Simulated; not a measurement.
Consider the substitution at a C–B bond: `BC([SiH3])Cl` + H–F → `FC([SiH3])Cl` + BH₃.

Calculated with an electronic-structure code (gas phase, PBE0-D4/def2-TZVP geometries, no zero-point term in ΔE). CCSD(T)/CBS is the MP2 limit (def2-TZVPP, def2-QZVPP) plus CCSD(T) − MP2 in def2-TZVPP, frozen cores. This one scheme is used for every species. DFT in def2-TZVPP. B3LYP here is the variant with VWN-RPA as its local correlation; programs differ in this. HSE06 is defined as in plane-wave codes.

```
       level  ΔE (eV)
CAM-B3LYP-D4     1.11
     ωB97M-V     1.19
       B3LYP     1.06
       HSE06     1.23
```

What does CCSD(T)/CBS give? (An estimate is asked.)

The calculation gave: +1.29 eV. The listed levels differ from it by -0.18, -0.10, -0.23, -0.06 eV.

What do rigid-rotor, harmonic-oscillator terms from PBE0-D4/def2-TZVP frequencies (298.15 K, 1 bar) make of the CCSD(T)/CBS value? (Best estimate.)

The program gave: ΔZPE = -0.04 eV, ΔH = +1.24 eV, ΔS = 2 J/(mol·K), ΔG = +1.24 eV.

Largest T1 diagnostic among the species: 0.011.

From BLYP to BHLYP (50 % exact exchange), in def2-TZVPP and without D4, ΔE moves by +0.07 eV. The D4 term adds +0.08 eV with B3LYP and +0.04 eV with PBE0; it sums over pairs of atoms, weighted by their polarisabilities, and B3LYP, whose exchange is more repulsive, gets the larger term. In def2-TZVPP, CCSD(T) changes the Hartree–Fock value by +0.30 eV (the triples alone add +0.03 eV) and MP2 changes it by +0.41 eV.

CCSD(T)/CBS has its own doubt, a few kJ/mol and more with outer-core shells, so smaller differences from it don't rank the levels.

Wall-clock times of runs on species here (2 to 10 atoms): PBE0-D4/def2-TZVPP single point (4 runs), 0.15 to 7.5 s each; CCSD(T)/def2-QZVPP single point (2 runs), 0.75 to 4.6 s each; PBE0-D4/def2-TZVP relaxation (4 runs), 0.76 to 69 s each; PBE0-D4/def2-TZVP vibrational analysis (4 runs), 1.2 s to 4.4 min each. They ran on 2 threads of AMD EPYC 7B13 or Intel Xeon Platinum 8259CL (where recorded). Some hosts were shared, so the times are rough. The program was a development build.
